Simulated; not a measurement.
Neutral hydrogen, configuration 1s1 (the NIST ground configuration). Method: Dirac Kohn-Sham, exchange-only B88, spin-unpolarised, spherical densities, point nucleus; computed with a radial shooting solver on a logarithmic mesh with Libxc functionals.

Radial electron density D(r) = 4 pi r^2 rho(r):

r (bohr),D(r) (e/bohr)
0.1094,0.03627
0.1185,0.04175
0.1273,0.04733
0.1379,0.05433
0.1494,0.06223
0.1606,0.07021
0.174,0.08012
0.1884,0.09121
0.2025,0.1023
0.2194,0.1159
0.2376,0.1309
0.2554,0.1456
0.2767,0.1635
0.2997,0.1828
0.3221,0.2015
0.3489,0.2237
0.378,0.2471
0.4062,0.2692
0.44,0.2945
0.4767,0.3205
0.5122,0.3440
0.5549,0.3699
0.6011,0.3949
0.6512,0.4185
0.6998,0.4380
0.7581,0.4569
0.8212,0.4724
0.8825,0.4827
0.956,0.4896
1.036,0.4911
1.113,0.4875
1.206,0.4778
1.306,0.4620
1.404,0.4428
1.52,0.4163
1.647,0.3851
1.77,0.3537
1.918,0.3163
2.077,0.2773
2.232,0.2420
2.418,0.2036
2.62,0.1672
2.815,0.1371
3.05,0.1071
3.304,0.08131
3.579,0.05982
3.846,0.04410
4.166,0.03038
4.513,0.02014
4.85,0.01343
5.254,0.008214
5.692,0.004789
6.117,0.002821
6.626,0.001488

D(r) has 1 maximum, at r = 1.02 bohr.

The run behind this took 0.02 s on one thread (processor not recorded).
